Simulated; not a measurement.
Cl2OTa, charge -1, singlet, geometry from GFN2-xTB of the parent state (such geometries of metal compounds can be far from the true shape) (the multiplicity is a formal guess) (core potentials on Ta) (a gas-phase anion, which may not be bound at this level); PBE/def2-SV(P).

Here is a job for the program.
Input:
```yaml
crystal:
  periodic: [false, false, false]
  atoms:
    - {symbol: Ta, position_ang: [-0.16574154, -0.14786871, -0.03004615]}
    - {symbol: O, position_ang: [-1.42197494, -1.26863555, -0.25778010]}
    - {symbol: Cl, position_ang: [-0.33742720, 1.93896960, -0.71580246]}
    - {symbol: Cl, position_ang: [1.71830554, -0.70699898, 0.96613244]}
basis:
  gaussian:
    orbitals: def2-SV_P_.json
hamiltonian:
  xc: pbe
total_charge: -1
```
The basis file holds def2-SV(P) in the JSON format of the Basis Set Exchange.

Output, abridged:

```
Functional definition: PBE
824 factors; their error is unknown
mean field evaluation 1: about -28624.6920 eV, gradient 4.2e1 eV
mean field evaluation 2: about -28535.1588 eV, gradient 2.0e2 eV
mean field evaluation 4: about -28627.1655 eV, gradient 2.0e1 eV
mean field evaluation 8: about -28628.2781 eV, gradient 9.3e-2 eV
mean field evaluation 16: about -28628.2249 eV, gradient 3.0e-5 eV
mean field -28628.22489942 eV, -1052.0678601460 hartree, gradient 2.6e-5 eV, S^2 0.000000; 0 other end points of the search recorded, 0 dependent functions left out
reference -28628.22494529 eV, -1052.0678618317 hartree; 28, 28 occupied and 47, 47 virtual orbitals, 824 factors
Total energy: -28628.22494529 eV, -1052.0678618317 hartree
```
